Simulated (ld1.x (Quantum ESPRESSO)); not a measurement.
Po, TM: configuration errors across variants

* Element: Po
* Generator: ld1.x (Quantum ESPRESSO) 7.5
* Type: norm-conserving Troullier–Martins (Kleinman–Bylander form)
* Functional: PBEsol
* Relativity: fully relativistic
* Frozen core: [Xe] 4f14 5d10
* Valence charge: 6
* Reference configuration: 6s2 6p3 (charge +1)
* Partial waves: 6s (bound): rc 1.70 bohr; 6p (bound): rc 1.75 bohr; 6d channel at 0.35 Ry: rc 1.65 bohr
* Local potential: all-electron potential smoothed inside 1.60 bohr (lloc = -1)
* Core correction: a·sin(br)/r model core inside 1.40 bohr

Open shells are filled in proportion to 2j + 1 (rel_dist='average').

All-electron excitation energies from the reference (eV): (1) 6s2 6p4 -9.425; (2) 6s2 6p2 17.253; (3) 6s2 6p1 43.059; (4) 6s0 6p6 13.287; (5) 6s1 6p5 1.777; (6) 6s1 6p4 11.898; (7) 6s2 6p3.5 -5.636.

Tests that are not counted but printed errors over 1 eV. “wave 6p (bound): rc 1.75 bohr becomes 6p (bound): rc 1.94 bohr”: 6s2 6p1 (solver errors, printed error -2.6 eV).

6 further variants failed, have other tests or another functional or relativity, and are left out.

A true bound ghost makes a file unfit for plane-wave use even where its test errors are small: the radial tests pick states by their node count and pass the ghost by. Where a test does run into it, the solver fails or the error is huge.

Errors AE − PS in meV (a dash: test not solved or not reliable):

```tsv
change	(1)	(2)	(3)	(4)	(5)	(6)	(7)	bound ghosts
base	-31	-29	-121	-54	-9.1	-28	-7.6	s, d3/2, d5/2, p3/2, p1/2
wave 6d channel at 0.35 Ry: rc 1.65 bohr becomes 6d channel at 0.35 Ry: rc 1.30 bohr	-31	-29	-121	-54	-9.1	-28	-7.6	s, d5/2, d3/2, p3/2, p1/2
all radii but the core radius scaled by about 1.09 (s 1.86, p 1.90, d 1.80 bohr); local potential all-electron potential smoothed inside 1.74 bohr (lloc = -1)	+12	+16	+47	-33	-11	+1.3	+3.3	d3/2, d5/2, s, p3/2
local potential all-electron potential smoothed inside 1.24 bohr (lloc = -1)	-6.3	-18	-106	-52	-8.7	-21	-2.2	s, d3/2, p1/2, d5/2, p3/2
wave 6d channel at 0.35 Ry: rc 1.65 bohr becomes 6d channel at 0.68 Ry: rc 1.65 bohr	-31	-29	-121	-54	-9.1	-28	-7.6	s, d3/2, d5/2, p3/2, p1/2
wave 6p (bound): rc 1.75 bohr becomes 6p (bound): rc 1.94 bohr	-14	-22	–	-69	-13	-28	-4.1	s, d3/2, d5/2, p3/2, p1/2
```

(1) Give the same row for: core correction a·sin(br)/r model core inside 1.82 bohr.

Answers

(1) -29, -30, -129, -41, -6.0, -25, -7.4; bound ghosts: s, d3/2, d5/2, p3/2, p1/2.

Run times: 7 timed runs behind this took 2.1 to 2.3 s of wall time each (median 2.1 s), on one thread (processor not recorded).
